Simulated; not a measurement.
Values are calculated unless marked as measured or tabulated.
At5+, configuration [Hg].

Level of theory: Dirac Kohn-Sham, PBE, spin-unpolarised, spherical densities, finite nucleus; Fermi nuclear charge, rms radius 5.5391 fm (a radial shooting solver on a logarithmic mesh with Libxc functionals).

Energy parts (hartree):
total: -22914.2982
kinetic: 27015.1732
electron-nucleus: -58107.4913
Hartree: 8591.9123
exchange-correlation: -413.8924

Orbitals (lengths in bohr, moments of r in powers of bohr; <r^-3> diverges for s and p1/2):
orbital  occ.  eigenvalue (hartree)  <r^-3>  small-component weight
1s1/2       2             -3517.918       -                1.06e-01
2s1/2       2             -638.8820       -                2.46e-02
2p1/2       2             -614.8022       -                2.48e-02
2p3/2       4             -519.2629   26570                2.15e-02
3s1/2       2             -157.3976       -                8.34e-03
3p1/2       2             -146.4135       -                8.30e-03
3p3/2       4             -124.8764    6370                7.36e-03
3d3/2       4             -106.8733    1123                7.25e-03
3d5/2       6             -102.3437   901.5                7.00e-03
4s1/2       2             -38.61880       -                2.92e-03
4p1/2       2             -33.78426       -                2.82e-03
4p3/2       4             -28.40525    1601                2.46e-03
4d3/2       4             -20.53940   259.0                2.26e-03
4d5/2       6             -19.53599   202.9                2.17e-03
4f5/2       6              -9.28689   46.56                1.81e-03
4f7/2       8              -9.04804   43.97                1.78e-03
5s1/2       2              -8.84034       -                8.36e-04
5p1/2       2              -7.10951       -                7.48e-04
5p3/2       4              -6.01004   324.1                6.33e-04
5d3/2       4              -3.52969   39.05                4.53e-04
5d5/2       6              -3.38143   30.09                4.29e-04
6s1/2       2              -2.52964       -                1.92e-04
6p1/2       0              -2.05846       -                1.56e-04
6p3/2       0              -1.86997   56.53                1.35e-04
7s1/2       0              -1.16765       -                7.04e-05

The highest occupied level is 6s1/2 at -68.835 eV. The electron density at the nucleus is 3.504e+06 e/bohr^3. For comparison, the ionisation energy in NIST's Atomic Spectra Database is 72 eV (theoretical). In exact Kohn-Sham theory the highest level is minus the ionisation energy, but local and semilocal functionals leave it too shallow, through self-interaction and a potential that decays too fast; potentials with the right tail come closer. Summed over all electrons, <r^2> = 34.34 bohr^2, which gives a Langevin (diamagnetic) susceptibility term of -27.2 x 10^-6 cm^3/mol. The density falls to 0.001 e/bohr^3 at r = 3.12 bohr.

The run behind this took 0.18 s on one thread (processor not recorded).
